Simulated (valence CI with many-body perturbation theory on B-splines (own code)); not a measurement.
**E1 line list for Mt104+**

Calculated by configuration interaction combined with many-body perturbation theory (CI+MBPT): three valence electrons over a frozen Dirac-Fock core [He], radial functions for each j: 11 s, 11 p, 9 d, 7 f, 5 g, 2 h, 1 i, with the one-electron correlation potential Σ1 (screened to all orders), the two-electron term Σ2, the three-electron term Σ3, Breit, model QED; selected single and double excitations, second order for the rest (own B-spline code, finite nucleus).

The last digits are not significant, and no measured levels were compared; by estimate large intervals hold to a few tenths of a per cent, small ones and those within an open d or f shell to about a per cent.

Lines 1 to 50 of 275 in falling wavelength, among levels below 40686 eV, chosen from the strongest by gf and those to the six lowest levels. Wavelengths and rates use the calculated energies. Electric multipoles are in the length gauge, E1 and E2 with the static RPA response of the core. Weak lines are less certain than strong ones. Lines between different terms over intervals too small for the method are left out, as are lines whose strength nearly cancels. The highest levels of a list are the least certain.

Levels are named by their leading jj configuration (3d3/2^4 stands for four electrons in 3d with j = 3/2), which in mixed levels can hold well under half, so a name can repeat and another be missing. Letters in brackets count levels of one name in rising energy.

| λ vac (Å) | Upper | Lower | A (s⁻¹) | S (a.u.) |
| --- | --- | --- | --- | --- |
| 95.64 | (2s 2p1/2 4f7/2) J=7/2 [b] | (2s 2p1/2 4d5/2) J=5/2 [b] | 2.01e+10 | 6.95e-02 |
| 94.11 | (2s 2p1/2 4f7/2) J=7/2 [a] | (2s 2p1/2 4d5/2) J=5/2 [a] | 2.30e+10 | 7.56e-02 |
| 92.74 | (2s 2p1/2 4f7/2) J=9/2 | (2s 2p1/2 4d5/2) J=7/2 | 2.42e+10 | 9.53e-02 |
| 91.62 | (2s^2 4f7/2) J=7/2 | (2s^2 4d5/2) J=5/2 | 2.48e+10 | 7.52e-02 |
| 45.74 | (2s 2p1/2 4f5/2) J=3/2 | (2s 2p1/2 4d3/2) J=1/2 | 1.39e+11 | 2.62e-02 |
| 45.42 | (2s 2p1/2 4f5/2) J=5/2 [b] | (2s 2p1/2 4d3/2) J=3/2 [b] | 1.56e+11 | 4.32e-02 |
| 45.32 | (2p1/2^2 4f5/2) J=5/2 | (2p1/2^2 4d3/2) J=3/2 | 1.92e+11 | 5.30e-02 |
| 44.83 | (2s 2p1/2 4f5/2) J=5/2 [a] | (2s 2p1/2 4d3/2) J=3/2 [a] | 1.94e+11 | 5.16e-02 |
| 44.64 | (2s^2 4f5/2) J=5/2 | (2s^2 4d3/2) J=3/2 | 1.98e+11 | 5.20e-02 |
| 44.58 | (2s 2p1/2 4f5/2) J=7/2 | (2s 2p1/2 4d3/2) J=5/2 | 2.03e+11 | 7.09e-02 |
| 42.61 | (2s 2p1/2 4d5/2) J=7/2 | (2s 2p1/2 4p3/2) J=5/2 | 3.89e+11 | 1.19e-01 |
| 42.61 | (2p1/2^2 4d5/2) J=5/2 | (2p1/2^2 4p3/2) J=3/2 | 3.91e+11 | 8.95e-02 |
| 42.18 | (2s 2p1/2 4d5/2) J=5/2 [a] | (2s 2p1/2 4p3/2) J=3/2 [a] | 3.96e+11 | 8.81e-02 |
| 42.02 | (2s 2p1/2 4d5/2) J=5/2 [b] | (2s 2p1/2 4p3/2) J=3/2 [b] | 3.40e+11 | 7.46e-02 |
| 41.82 | (2s^2 4d5/2) J=5/2 | (2s^2 4p3/2) J=3/2 | 3.90e+11 | 8.44e-02 |
| 41.81 | (2s 2p1/2 4d5/2) J=3/2 | (2s 2p1/2 4p3/2) J=1/2 | 3.03e+11 | 4.38e-02 |
| 33.10 | (2s 2p1/2 2p3/2) J=5/2 | (2s^2 2p3/2) J=3/2 | 1.11e+10 | 1.20e-03 |
| 24.12 | (2s 2p1/2^2) J=1/2 | (2s^2 2p1/2) J=1/2 | 5.45e+10 | 7.55e-04 |
| 23.98 | (2p1/2^2 2p3/2) J=3/2 | (2s 2p1/2 2p3/2) J=3/2 [b] | 3.25e+10 | 8.85e-04 |
| 23.87 | (2s 2p1/2 2p3/2) J=3/2 [b] | (2s^2 2p3/2) J=3/2 | 2.09e+10 | 5.61e-04 |
| 23.62 | (2s 2p1/2 2p3/2) J=1/2 | (2s^2 2p3/2) J=3/2 | 3.03e+10 | 3.94e-04 |
| 18.73 | (2p1/2^2 2p3/2) J=3/2 | (2s 2p1/2 2p3/2) J=5/2 | 1.45e+11 | 1.88e-03 |
| 17.92 | (2p1/2^2 3d5/2) J=5/2 | (2p1/2^2 3p3/2) J=3/2 | 1.14e+12 | 1.94e-02 |
| 17.84 | (2s 2p1/2 3d5/2) J=7/2 | (2s 2p1/2 3p3/2) J=5/2 | 1.19e+12 | 2.67e-02 |
| 17.84 | (2s 2p1/2 3d5/2) J=5/2 [a] | (2s 2p1/2 3p3/2) J=3/2 [a] | 1.19e+12 | 2.00e-02 |
| 17.75 | (2p1/2^2 2p3/2) J=3/2 | (2s 2p1/2 2p3/2) J=3/2 [a] | 3.32e+10 | 3.66e-04 |
| 17.74 | (2s 2p1/2 3d5/2) J=5/2 [b] | (2s 2p1/2 3p3/2) J=3/2 [b] | 1.04e+12 | 1.71e-02 |
| 17.66 | (2s 2p1/2 3d5/2) J=3/2 | (2s 2p1/2 3p3/2) J=1/2 | 1.00e+12 | 1.09e-02 |
| 17.58 | (2s^2 3d5/2) J=5/2 | (2s^2 3p3/2) J=3/2 | 1.28e+12 | 2.07e-02 |
| 10.18 | (2s 2p1/2 4d3/2) J=3/2 [b] | (2s 2p1/2 4p1/2) J=1/2 [b] | 1.19e+13 | 2.48e-02 |
| 10.15 | (2s 2p1/2 4d3/2) J=1/2 | (2s 2p1/2 4p1/2) J=1/2 [b] | 1.80e+13 | 1.86e-02 |
| 10.04 | (2s^2 4d3/2) J=3/2 | (2s^2 4p1/2) J=1/2 | 2.20e+13 | 4.41e-02 |
| 10.04 | (2p1/2^2 4d3/2) J=3/2 | (2p1/2^2 4p1/2) J=1/2 | 2.21e+13 | 4.42e-02 |
| 10.02 | (2s 2p1/2 4d3/2) J=3/2 [a] | (2s 2p1/2 4p1/2) J=1/2 [a] | 2.16e+13 | 4.29e-02 |
| 10.01 | (2s 2p1/2 4d3/2) J=5/2 | (2s 2p1/2 4p1/2) J=3/2 | 2.21e+13 | 6.58e-02 |
| 9.966 | (2s 2p1/2 4p3/2) J=3/2 [b] | (2s 2p1/2 4s) J=1/2 [b] | 1.41e+13 | 2.76e-02 |
| 9.956 | (2s 2p1/2 4p3/2) J=1/2 | (2s 2p1/2 4s) J=1/2 [b] | 2.18e+13 | 2.13e-02 |
| 9.953 | (2s 2p1/2 4d3/2) J=3/2 [b] | (2s 2p1/2 4p1/2) J=3/2 | 1.00e+13 | 1.95e-02 |
| 9.891 | (2p1/2^2 4p3/2) J=3/2 | (2p1/2^2 4s) J=1/2 | 2.57e+13 | 4.91e-02 |
| 9.862 | (2s 2p1/2 4p3/2) J=3/2 [a] | (2s 2p1/2 4s) J=1/2 [a] | 2.55e+13 | 4.83e-02 |
| 9.851 | (2s^2 4p3/2) J=3/2 | (2s^2 4s) J=1/2 | 2.62e+13 | 4.95e-02 |
| 9.839 | (2s 2p1/2 4p3/2) J=5/2 | (2s 2p1/2 4s) J=3/2 | 2.59e+13 | 7.29e-02 |
| 9.825 | (2s 2p1/2 4p3/2) J=3/2 [b] | (2s 2p1/2 4s) J=3/2 | 1.17e+13 | 2.19e-02 |
| 4.248 | (2s 2p1/2 3d3/2) J=3/2 [b] | (2s 2p1/2 3p1/2) J=1/2 [b] | 3.91e+13 | 5.92e-03 |
| 4.238 | (2s 2p1/2 3d3/2) J=1/2 | (2s 2p1/2 3p1/2) J=1/2 [b] | 5.35e+13 | 4.02e-03 |
| 4.142 | (2s^2 3d3/2) J=3/2 | (2s^2 3p1/2) J=1/2 | 6.99e+13 | 9.80e-03 |
| 4.140 | (2p1/2^2 3d3/2) J=3/2 | (2p1/2^2 3p1/2) J=1/2 | 7.36e+13 | 1.03e-02 |
| 4.137 | (2s 2p1/2 3p3/2) J=3/2 [b] | (2s 2p1/2 3s) J=1/2 [b] | 5.30e+13 | 7.40e-03 |
| 4.129 | (2s 2p1/2 3p3/2) J=1/2 | (2s 2p1/2 3s) J=1/2 [b] | 7.84e+13 | 5.45e-03 |
| 4.121 | (2s 2p1/2 3d3/2) J=3/2 [a] | (2s 2p1/2 3p1/2) J=1/2 [a] | 7.01e+13 | 9.69e-03 |

The run behind this took 92 s (wall time) on one thread of Intel Xeon Platinum 8488C (Sapphire Rapids). The host was shared with other jobs, which can slow a run.
